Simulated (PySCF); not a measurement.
From one molecule to another.

First species: C2H11NSi4.
Atom-mapped SMILES: `[N:1]#[C:2][SiH2:3][SiH2:4][CH2:5][SiH2:6][SiH3:7]` (hydrogens: H8, H9 on Si3; H10, H11 on Si4; H12, H13 on C5; H14, H15 on Si6; H16, H17, H18 on Si7)

Second species: C5H12OSi.
Z-matrix (Å and degrees, GFN2-xTB geometry), rows numbered from 1:
```
C 
C   1  1.5265
C   2  1.5290  1  110.19
C   2  1.5234  1  110.04  3  -122.67
C   4  1.5343  2  115.97  1  -168.34
O   5  1.4331  4  100.35  2   121.88
Si  6  1.6542  5   96.98  4    -2.26
H   1  1.0878  2  110.52  3  -179.83
H   1  1.0880  2  110.17  3    60.51
H   1  1.0877  2  110.74  3   -59.35
H   2  1.0964  1  108.53  3   118.68
H   3  1.0877  2  110.93  1  -179.84
H   3  1.0883  2  110.22  1   -59.92
H   3  1.0881  2  110.51  1    59.89
H   4  1.0909  2  109.28  1    65.03
H   5  1.0912  4  114.92  2  -121.27
H   5  1.0916  4  113.80  2     5.72
H   7  1.4566  4  117.15  2   131.59
H   7  1.4583  4  116.48  2    -8.34
```

Levels: CAM-B3LYP/def2-SVPD for dipole moment, HOMO energy, LUMO energy, HOMO–LUMO gap, static isotropic polarisability and electronic spatial extent ⟨r²⟩ about the centre of nuclear charge; TDDFT CAM-B3LYP/def2-SVPD for lowest singlet excitation; TDA CAM-B3LYP/def2-SVPD for lowest triplet excitation (Tamm–Dancoff); GFN2-xTB for rotational constant A and rotational constant C. Geometries: GFN2-xTB. Each species is one conformer at its optimised geometry, gas phase, non-relativistic unless stated; the electronic structure was computed with PySCF and density fitting.

Dipoles, sizes and rotational constants follow the conformer. The torsions of the flexible species, by atom-mapped SMILES:
- `[N:1]#[C:2][SiH2:3][SiH2:4][CH2:5][SiH2:6][SiH3:7]`: C2–Si3–Si4–C5 25°, Si3–Si4–C5–Si6 62°, Si4–C5–Si6–Si7 176°
- `[CH3:1][CH:2]([CH3:3])[C@H:4]1[CH2:5][O:6][SiH2:7]1`: C1–C2–C4–C5 -168°

```csv
property,column X,column Y
dipole moment,1.85 D,3.58 D
HOMO energy,-9.14 eV,-9.61 eV
LUMO energy,0.69 eV,0.08 eV
HOMO–LUMO gap,9.83 eV,9.69 eV
lowest singlet excitation,6.40 eV,6.90 eV
lowest triplet excitation (Tamm–Dancoff),5.94 eV,5.89 eV
static isotropic polarisability,85.4 au,138.3 au
electronic spatial extent ⟨r²⟩ about the centre of nuclear charge,1074 bohr²,2396 bohr²
rotational constant A,3.801 GHz,1.697 GHz
rotational constant C,1.168 GHz,0.473 GHz
```

Problem. Which column belongs to which species?

Solution. Column X is the second species and column Y the first. The first has 18 atoms and 86 electrons, the second 19 and 64.

Problem. How does each property change from the first species to the second?

Solution. dipole moment -1.73 D; HOMO energy +0.47 eV; LUMO energy +0.61 eV; HOMO–LUMO gap +0.14 eV; lowest singlet excitation -0.50 eV; lowest triplet excitation (Tamm–Dancoff) +0.05 eV; static isotropic polarisability -52.9 au; electronic spatial extent ⟨r²⟩ about the centre of nuclear charge -1322 bohr²; rotational constant A +2.104 GHz; rotational constant C +0.695 GHz.

On the first: The polarisability is 20.50 Å³ as a volume (1 au = 0.148185 Å³), or 1.61 au for each of the 86 electrons. The dipole equals about 11.9 × 10⁻³⁰ C·m (1 D = 3.33564 × 10⁻³⁰ C·m).

On the second: The 8 singlets span 6.40 to 8.26 eV, and their oscillator strengths add up to 0.22. The vertical singlet–triplet gap S1 − T1 is 0.46 eV (TDDFT singlet less Tamm–Dancoff triplet; S1: HOMO−1→LUMO, weight 0.46, beside HOMO→LUMO, weight 0.46; T1: HOMO→LUMO, weight 0.85).

Of two timed runs behind this (TDDFT CAM-B3LYP/def2-SVPD; inputs of 18 to 19 atoms), the shorter needed 1.9 min of wall time and the longer 2.7 min, on one thread of Arm Neoverse N1. The hosts were shared with other jobs, which can slow a run.
